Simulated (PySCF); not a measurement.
Dipole response of Rn⁷³⁺ (radon, charge +73)

[Ne] 3s2 3p1, 2P determinant. Calculation: PySCF 2.14, in an uncontracted even-tempered set (16 s from 23 bohr⁻², ratio 2.5; 10 p from 30 bohr⁻², ratio 2.5; 4 d from 110 bohr⁻², ratio 2.7; 4 f from 170 bohr⁻², ratio 2.7); the non-relativistic Hamiltonian (point nucleus). Coupled (time-dependent) response in atomic units; α is the mean over directions.

```json
{"method": "UHF", "mean α (bohr³)": "0.003847", "α xx, yy, zz": "0.004339, 0.002862, 0.004339", "C₆ (like pair)": "8.491e-05", "S(−4)": "7.820e-05"}
{"method": "PBE0", "mean α (bohr³)": "0.003719", "α xx, yy, zz": "0.004217, 0.002723, 0.004217", "C₆ (like pair)": "7.965e-05", "S(−4)": "7.502e-05"}
```

S(−4) is the Cauchy moment in α(ω) = α(0) + S(−4) ω² + …

Spin-orbit coupling is absent.

α(iu) at PBE0:

```
u (hartree)  α(iu) (bohr³)
          0       0.003719
      0.800       0.003671
       1.60       0.003537
       3.20       0.003090
       4.80       0.002566
       6.40       0.002087
       8.00       0.001698
       12.0       0.001069
       16.0      0.0007370
       24.0      0.0004298
       40.0      0.0002262
```

For an ion, C₆ is the dispersion term alone; charge-induced terms of lower order in 1/R come first.

The components differ because the open shell of this determinant is not spherical; for a pure term their mean is the scalar polarisability.

A non-relativistic calculation at this Z misses sizeable relativistic shifts. Spin-orbit coupling, absent here, splits the open shell strongly.
